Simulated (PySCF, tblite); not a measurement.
Isomers of C5H10ClOSi (doublet state), one GFN2-xTB conformer each. Single-point energies are computed at B3LYP/pcH-1 (PySCF, gas phase, no added dispersion term), electronic only. GFN2-xTB treats the open shell by occupation alone, and not every SCF solution was tested for stability.

```csv
SMILES,GFN2-xTB relative energy (kJ/mol)
C=[C][C@@H](Cl)[C@@H](C)O[SiH3],47.8
C=C[C@@H](Cl)[C@@H](C)O[SiH2],0.0
```

Conformers: `[CH2:1]=[C:2][C@@H:3]([Cl:4])[C@@H:5]([CH3:6])[O:7][SiH3:8]` (doublet state) with C1–C2–C3–Cl4 -4°, C2–C3–C5–C6 -47°, C3–C5–O7–Si8 85°; `[CH2:1]=[CH:2][C@@H:3]([Cl:4])[C@@H:5]([CH3:6])[O:7][SiH2:8]` (doublet state) with C1–C2–C3–Cl4 113°, C2–C3–C5–C6 53°, C3–C5–O7–Si8 44°, C5–O7–Si8–H -74° and 163°.

Task: What does B3LYP/pcH-1 give for the same structures?

Result: 
| SMILES | B3LYP/pcH-1 E (Eh) | B3LYP/pcH-1 (kJ/mol) | GFN2-xTB (kJ/mol) | point group |
| --- | --- | --- | --- | --- |
| C=C[C@@H](Cl)[C@@H](C)O[SiH2] | -1021.45315 | 0.0 | 0.0 | C1 |
| C=[C][C@@H](Cl)[C@@H](C)O[SiH3] | -1021.42884 | 63.8 | 47.8 | C1 |

Both levels put the same isomer lowest. 

Task: What happens when harmonic zero-point energies from GFN2-xTB frequencies are added?

Result: 
| SMILES | ZPE (kJ/mol) | electronic (kJ/mol) | with ZPE (kJ/mol) |
| --- | --- | --- | --- |
| C=C[C@@H](Cl)[C@@H](C)O[SiH2] | 354.1 | 0.0 | 0.0 |
| C=[C][C@@H](Cl)[C@@H](C)O[SiH3] | 337.5 | 63.8 | 47.2 |

The zero-point energies span 16.6 kJ/mol. The order is unchanged.

Wall time of the runs with 18 atoms in the input: PySCF (2 runs), 2 to 2.2 min each. They ran on one thread of Arm Neoverse V2. The times give a sense of scale. The hosts were shared, so the times are rough.
